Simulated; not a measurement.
Reaction (redistribution): `CB[SiH2]Cl` + `C[CH2][In]([OH])[OH]` → `CB[SiH2]CC` + `[OH][In]([OH])[Cl]`

Computed with an electronic-structure code on PBE0-D4/def2-TZVP structures; ΔE is electronic, products minus reactants. CBS: MP2 limit from def2 TZ/QZ plus the TZ coupled-cluster correction, frozen cores. Functionals use def2-TZVPP. B3LYP here is the variant with VWN-RPA as its local correlation; programs differ in this. Elements past krypton have def2 core potentials. For In outer-core shells are correlated without core-valence functions, which leaves a few kJ/mol of doubt a bond. Each species was taken in one conformer, which may not be the lowest.

```tsv
level	ΔE (kJ/mol)	difference from CCSD(T)/CBS
PBE-D4	-20.6	-1.0
r2SCAN-D4	-24.4	-4.8
PBE0-D4	-25.0	-5.4
B3LYP-D4	-22.4	-2.8
ωB97X-V	-26.3	-6.7
ωB97M-V	-24.2	-4.6
B2PLYP	-20.1	-0.5
PBE	-17.9	1.7
r2SCAN	-23.4	-3.8
PBE0	-22.5	-2.9
B3LYP	-18.5	1.1
HF/def2-TZVPP	-35.9	-16.3
MP2/def2-TZVPP	-17.3	2.3
SCS-MP2/def2-TZVPP	-19.2	0.4
CCSD/def2-TZVPP	-23.2	-3.6
CCSD(T)/def2-TZVPP	-22.7	-3.1
HF/def2-QZVPP	-35.5	-15.9
MP2/def2-QZVPP	-15.3	4.3
SCS-MP2/def2-QZVPP	-17.6	2.0
HF/CBS(def2)	-35.5	-15.9
MP2/CBS(def2)	-14.2	5.4
CCSD/CBS(def2)	-20.0	-0.4
CCSD(T)/CBS	-19.6	0
```

Largest T1 diagnostic among the species: 0.016.

From PBE to PBE0 (25 % exact exchange), in def2-TZVPP and without D4, ΔE moves by −4.6 kJ/mol. The D4 term adds −3.9 kJ/mol with B3LYP and −2.5 kJ/mol with PBE0; it sums over pairs of atoms, weighted by their polarisabilities, and B3LYP, whose exchange is more repulsive, gets the larger term. In def2-TZVPP, CCSD(T) changes the Hartree–Fock value by +13.2 kJ/mol (the triples alone add +0.5 kJ/mol) and MP2 changes it by +18.7 kJ/mol.

CCSD(T)/CBS has its own doubt, a few kJ/mol and more with outer-core shells, so smaller differences from it don't rank the levels.

Wall-clock times of runs on species here (6 to 16 atoms): PBE-D4/def2-TZVPP single point (4 runs), 2.3 to 3.9 s each on 2 to 4 threads; wB97X-V/def2-TZVPP single point (4 runs), 7 to 13 s each on 2 to 4 threads; CCSD(T)/def2-QZVPP single point, 20 s on one NVIDIA H100 GPU, with 2 threads; CCSD(T)/def2-TZVPP single point (4 runs), 5.5 s to 8.6 min each on 2 to 4 threads, plus one NVIDIA H100 GPU for one of the runs. They ran on various AMD EPYC, Arm Neoverse and Intel Xeon processors. The hosts and some GPUs were shared, and the program was a development build.
